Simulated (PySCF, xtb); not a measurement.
Ga(H)2(Me)(PH3) (CH8GaP), SMILES P.[CH3][GaH2] (of its parts, which are bonded in the computed structure), neutral, multiplicity 1.

Harmonic wavenumbers (cm⁻¹) from GFN2-xTB in xtb at its own minimum, in rising order: 64, 72, 112, 116, 170, 211, 316, 448, 522, 530, 630, 663, 733, 1052, 1081, 1102, 1296, 1447, 1454, 1584, 1653, 2331, 2382, 2386, 2917, 2919, 2933.

Task: What does PBE-D3(BJ)/def2-SVP (PySCF 2.14.0) give at its own minimum? (The exact figures need the calculation; the answer reports its results.)

Result: 79, 90, 105, 180, 198, 302, 385, 504, 536, 571, 700, 726, 746, 959, 1075, 1077, 1165, 1386, 1387, 1850, 1856, 2366, 2393, 2399, 2970, 3064, 3079. Paired by order, the mean absolute difference is 67 cm⁻¹ and the zero-point energies are 44.5 and 46.0 kcal/mol.
